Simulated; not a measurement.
Reaction (ligand exchange at the Si–S bond): `C=CS[Si](O)(O)O` + `BO` → `BO[Si](O)(O)O` + `C=CS`

Computed with an electronic-structure code on PBE0-D4/def2-TZVP structures; ΔE is electronic, products minus reactants. CBS: MP2 limit from def2 TZ/QZ plus the TZ coupled-cluster correction, frozen cores. This one scheme is used for every species. Functionals use def2-TZVPP. B3LYP here is the variant with VWN-RPA as its local correlation; programs differ in this. One conformer a species, not always the lowest.

| level | ΔE (kcal/mol) | difference from CCSD(T)/CBS |
| --- | --- | --- |
| PBE-D4 | -6.1 | 4.5 |
| B3LYP-D4 | -10.3 | 0.3 |
| ωB97X-V | -10.4 | 0.2 |
| ωB97M-V | -10.2 | 0.4 |
| PBE | -7.7 | 2.9 |
| MP2/def2-TZVPP | -9.8 | 0.8 |
| HF/def2-QZVPP | -18.8 | -8.2 |
| MP2/def2-QZVPP | -9.7 | 0.9 |
| SCS-MP2/def2-QZVPP | -11.6 | -1.0 |
| MP2/CBS(def2) | -9.3 | 1.3 |
| CCSD(T)/CBS | -10.6 | 0 |

Largest T1 diagnostic among the species: 0.014.

From PBE to PBE0 (25 % exact exchange), in def2-TZVPP and without D4, ΔE moves by −1.6 kcal/mol. In def2-TZVPP, CCSD(T) changes the Hartree–Fock value by +7.2 kcal/mol (the triples alone add +1.6 kcal/mol) and MP2 changes it by +8.5 kcal/mol. The D4 term adds +2.7 kcal/mol with B3LYP and +1.5 kcal/mol with PBE0; it sums over pairs of atoms, weighted by their polarisabilities, and B3LYP, whose exchange is more repulsive, gets the larger term.

CCSD(T)/CBS has its own doubt, a few kJ/mol and more with outer-core shells, so smaller differences from it don't rank the levels.

Wall times of runs on species here (5 to 13 atoms): PBE0-D4/def2-TZVPP single point (4 runs), 0.65 to 3.3 s each on 2 to 4 threads, plus one NVIDIA H100 GPU for one of the runs; CCSD(T)/def2-QZVPP single point (2 runs), 37 s to 5.6 min each on 2 to 4 threads. They ran on various AMD EPYC, Arm Neoverse and Intel Xeon processors (where recorded). Some hosts and some GPUs were shared, and the program was a development build.
